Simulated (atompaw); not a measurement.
# Np (Z = 93) PAW (atompaw): all-electron and pseudo phase curves

neptunium (Np), PAW, made with atompaw 4.2.0.5 (PBE, scalar-relativistic). Core [Xe] 4f14 5d10 6s2, reference 5f4 6p6 6d1 7s2 7p0. Waves: 7s (bound): rc 2.95 bohr; 7s channel at 2.05 Ry: rc 2.95 bohr; 6p (bound): rc 3.00 bohr; 7p (bound, empty): rc 3.00 bohr; 6d (bound): rc 3.00 bohr; 6d channel at 4.25 Ry: rc 3.00 bohr; 5f (bound): rc 3.00 bohr; 5f channel at 0.35 Ry: rc 3.00 bohr. Local part: bessel scheme, radius 2.05 bohr. Core correction: smooth core density matched at 2.90 bohr. Augmentation charge: sinc compensation charge, radius 2.95 bohr; PAW radius 3.00 bohr; waves and projectors: custom polynom vanderbiltortho.

The phase is arctan(r·u′/u) with u = r·R(r), unwrapped; energies in Ry, scanned from -4 to 5 Ry. A pole is an energy at which the radial function vanishes at the test radius. The pseudo phase is shifted by a multiple of π to meet the all-electron one at the reference energy, and phase errors are pseudo minus all-electron; the curves can meet again beyond the range given. Levels narrower than the energy grid can be missing from the lists of poles.

Problem. For each channel, where are the poles, and over which energies does the pseudopotential scatter like the atom?

Solution.

| channel | radius (bohr) | reference energy (Ry) | poles, all-electron | poles, pseudo | unbroken range about the reference energy with phases within 0.05 rad | phase error 1 Ry above the reference energy (rad) |
| --- | --- | --- | --- | --- | --- | --- |
| s | 3.02 | -0.32 | -3.62, 2.35 | 2.34 | -3.4 to 4.6 | -0.001 |
| p | 3.02 | -0.08 | -1.55, 4.14 | -1.55, 4.03 | the whole range | -0.000 |
| d | 3.02 | -0.17 | 0.83 | 0.83 | the whole range | -0.000 |
| f | 3.02 | -0.31 | -0.22, 3.85 | -0.22, 4.85 | below 1.4 | +0.001 |

Note: ghost state, extra bound levels that the all-electron valence spectrum of the same l lacks: s at -71.2 eV. A true bound ghost makes a file unfit for plane-wave use.

Phases in the f channel:

| E (Ry) | all-electron | pseudo |
| --- | --- | --- |
| -4.00 | 1.414 | 1.415 |
| -3.76 | 1.409 | 1.411 |
| -3.52 | 1.404 | 1.406 |
| -3.28 | 1.399 | 1.400 |
| -3.04 | 1.393 | 1.395 |
| -2.80 | 1.386 | 1.388 |
| -2.56 | 1.379 | 1.381 |
| -2.32 | 1.371 | 1.372 |
| -2.08 | 1.361 | 1.362 |
| -1.84 | 1.349 | 1.350 |
| -1.60 | 1.335 | 1.336 |
| -1.36 | 1.316 | 1.318 |
| -1.12 | 1.291 | 1.292 |
| -0.88 | 1.251 | 1.252 |
| -0.64 | 1.161 | 1.162 |
| -0.40 | 0.362 | 0.363 |
| -0.16 | -1.655 | -1.655 |
| 0.08 | -1.794 | -1.794 |
| 0.32 | -1.867 | -1.867 |
| 0.56 | -1.937 | -1.937 |
| 0.80 | -2.025 | -2.024 |
| 1.04 | -2.158 | -2.151 |
| 1.28 | -2.388 | -2.363 |
| 1.52 | -2.828 | -2.748 |
| 1.76 | -3.494 | -3.345 |
| 2.00 | -4.008 | -3.872 |
| 2.24 | -4.278 | -4.175 |
| 2.48 | -4.426 | -4.343 |
| 2.72 | -4.517 | -4.445 |
| 2.96 | -4.580 | -4.513 |
| 3.20 | -4.626 | -4.561 |
| 3.44 | -4.662 | -4.598 |
| 3.68 | -4.693 | -4.627 |
| 3.92 | -4.719 | -4.650 |
| 4.16 | -4.744 | -4.669 |
| 4.40 | -4.768 | -4.686 |
| 4.64 | -4.792 | -4.701 |
| 4.88 | -4.817 | -4.714 |

The phases are scanned on a grid, which can step over a narrow ghost, so a range of agreement may be shorter than given.

Timing: the atompaw run behind this took 12 s (wall time) on one thread (processor not recorded).
